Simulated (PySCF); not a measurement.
Species: `C#CC[Si@@H]1C[C@@H](C#N)[SiH2]1`. The columns A, B, C and D hold Mulliken, IAO, Hirshfeld and ESP-fitted charges (e) of one PBE0/pcSseg-1 density (PySCF), in a shuffled order. Coordinates in Å (GFN2-xTB); the density's dipole moment is (4.59, 1.06, 0.68) D.

```
atom       x       y       z       A       B       C       D
  C1   2.576  -1.114  -1.393  -0.269  -0.360  -0.124  -0.520
  C2   2.401  -0.548  -0.353  -0.026  +0.127  -0.041  +0.099
  C3   2.138   0.134   0.889  -0.538  -0.440  -0.139  -0.343
 Si4   0.266   0.534   1.073  +0.630  +0.510  +0.302  +0.360
  C5  -0.828  -1.046   0.918  -0.522  -0.435  -0.152  -0.353
  C6  -1.484  -0.816  -0.472  -0.400  -0.540  -0.089  -0.025
  C7  -2.897  -0.958  -0.431  +0.138  +0.120  +0.069  +0.281
  N8  -4.041  -1.025  -0.375  -0.278  -0.256  -0.250  -0.472
 Si9  -0.904   1.006  -0.890  +0.458  +0.436  +0.265  +0.154
 H10   2.765  -1.615  -2.295  +0.202  +0.043  +0.091  +0.326
 H11   2.474  -0.493   1.718  +0.181  +0.181  +0.061  +0.164
 H12   2.720   1.056   0.921  +0.180  +0.180  +0.059  +0.145
 H13   0.113   1.240   2.358  -0.100  -0.035  -0.071  -0.099
 H14  -1.594  -1.092   1.692  +0.166  +0.167  +0.046  +0.136
 H15  -0.296  -1.997   0.949  +0.160  +0.163  +0.044  +0.118
 H16  -1.094  -1.522  -1.209  +0.186  +0.195  +0.059  +0.099
 H17  -0.292   1.056  -2.222  -0.085  -0.031  -0.066  -0.038
 H18  -2.031   1.942  -0.890  -0.083  -0.026  -0.064  -0.032
```

**Question.** Which column most likely holds the ESP-fitted charges?

**Answer.** D. Σ q r misses the density's dipole by 0.04 D (D), 1.22 D (C), 2.41 D (A), 5.39 D (B). Charges fitted to the outside potential are the only set here that is tied to the molecule's multipoles.

**Question.** And the Hirshfeld charges?

**Answer.** C. The mean sizes are 0.111 e (C), 0.209 e (D), 0.236 e (B), 0.256 e (A), and Hirshfeld charges are commonly the smallest of these schemes.

As computed, A = IAO, B = Mulliken, C = Hirshfeld, D = ESP-fitted. Hydrogens on carbon: IAO +0.16 to +0.20, Mulliken +0.04 to +0.20, Hirshfeld +0.04 to +0.09, ESP-fitted +0.10 to +0.33 e.

The Mulliken scheme counts on each atom the diagonal of the density matrix times the overlap matrix over that atom's basis functions. The Hirshfeld scheme weights the molecular density at each point by an atom's share of the summed free-atom densities.

Geometry: GFN2-xTB, one conformer, isolated molecule.

Conformer computed: `[CH:1]#[C:2][CH2:3][Si@@H:4]1[CH2:5][C@@H:6]([C:7]#[N:8])[SiH2:9]1`: C2–C3–Si4–C5 56°.

Timing: the PBE0/pcSseg-1 NMR shielding run behind this (18 atoms in its input) took 2.3 min of wall time on one thread of Intel Xeon at 2.5 GHz, with a peak memory of 0.87 GiB. The host was shared with other jobs.
